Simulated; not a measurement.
All-electron atom: Es- in [Rn] 5f12 7s2.

Calculated with a radial shooting solver on a logarithmic mesh with Libxc functionals: scalar-relativistic Kohn-Sham, r2SCAN, spin-polarised, spherical densities, finite nucleus; open shells are filled with parallel spins first (spin-orbit coupling, left out, can overturn this in heavy ions); meta-GGA in the generalised Kohn-Sham scheme; Fermi nuclear charge, rms radius 5.85 fm (estimated from 0.836 A^(1/3) + 0.57 fm); hard spherical wall at 5 bohr.

Energy parts (hartree):
part                       energy
total                 -33798.1120
kinetic                41077.1033
electron-nucleus      -86847.9902
Hartree                12513.7031
exchange-correlation    -540.9281

Orbitals (lengths in bohr, moments of r in powers of bohr; <r^-3> diverges for s and p1/2):
| orbital | occ. | eigenvalue (hartree) | <r^-3> | <1/r> |
|---|---|---|---|---|
| 1s up | 1 | -5112.542 | - | 140.8 |
| 1s down | 1 | -5112.542 | - | 140.8 |
| 2s up | 1 | -984.8015 | - | 33.28 |
| 2s down | 1 | -984.8015 | - | 33.28 |
| 2p up | 3 | -795.0637 | 65370 | 26.56 |
| 2p down | 3 | -795.0635 | 65370 | 26.56 |
| 3s up | 1 | -254.4887 | - | 12.18 |
| 3s down | 1 | -254.4749 | - | 12.18 |
| 3p up | 3 | -202.5501 | 16360 | 10.32 |
| 3p down | 3 | -202.5354 | 16360 | 10.32 |
| 3d up | 5 | -162.3531 | 1685 | 9.472 |
| 3d down | 5 | -162.3419 | 1685 | 9.472 |
| 4s up | 1 | -67.36831 | - | 5.331 |
| 4s down | 1 | -67.36208 | - | 5.330 |
| 4p up | 3 | -50.40634 | 4474 | 4.600 |
| 4p down | 3 | -50.40269 | 4473 | 4.600 |
| 4d up | 5 | -35.01519 | 426.7 | 4.147 |
| 4d down | 5 | -35.01040 | 426.5 | 4.147 |
| 4f up | 7 | -19.37740 | 97.89 | 3.804 |
| 4f down | 7 | -19.36630 | 97.86 | 3.804 |
| 5s up | 1 | -14.95695 | - | 2.445 |
| 5s down | 1 | -14.92020 | - | 2.449 |
| 5p up | 3 | -9.57872 | 1125 | 2.085 |
| 5p down | 3 | -9.52772 | 1130 | 2.088 |
| 5d up | 5 | -4.33758 | 90.24 | 1.751 |
| 5d down | 5 | -4.27714 | 90.61 | 1.754 |
| 5f up | 7 | 0.39494 | 9.933 | 1.139 |
| 5f down | 5 | 0.44727 | 9.670 | 1.121 |
| 6s up | 1 | -1.61690 | - | 1.028 |
| 6s down | 1 | -1.56997 | - | 1.022 |
| 6p up | 3 | -0.40377 | 155.1 | 0.7687 |
| 6p down | 3 | -0.37500 | 150.6 | 0.7601 |
| 6d up | 0 | 0.48111 | 4.313 | 0.4539 |
| 6d down | 0 | 0.48998 | 4.128 | 0.4488 |
| 6f up | 0 | 1.04058 | 1.621 | 0.4135 |
| 6f down | 0 | 1.05114 | 1.800 | 0.4259 |
| 7s up | 1 | 0.34532 | - | 0.4064 |
| 7s down | 1 | 0.35008 | - | 0.4056 |
| 7p up | 0 | 0.64693 | 51.06 | 0.4108 |
| 7p down | 0 | 0.65445 | 51.97 | 0.4132 |

The highest occupied level is 5f down at 12.171 eV. Summed over all electrons, <r^2> = 79.82 bohr^2, which gives a Langevin (diamagnetic) susceptibility term of -63.2 x 10^-6 cm^3/mol.

The calculation behind this needed 0.26 s (wall time) on one thread (processor not recorded).
